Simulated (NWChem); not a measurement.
```
         SMILES  formula  geometry optimised at
-  ------------  -------  ---------------------
A   [SH][Cd][I]    CdHSI          PBE0/def2-SVP
B  [Br][Ba][Br]    BaBr2          PBE0/def2-SVP
C        S[Te]I    HTeSI          PBE0/def2-SVP
D   [SH][Be][I]    BeHSI          PBE0/def2-SVP
```

Q: Rank by vertical ionisation energy (ΔSCF), lowest first, as NWChem gives it at PBE/def2-SVP; def2 core potentials past Kr. Flexible species stand in one conformer each, which need not be the lowest.

A: C (8.15 eV), B (8.62 eV), A (8.88 eV), D (9.39 eV)
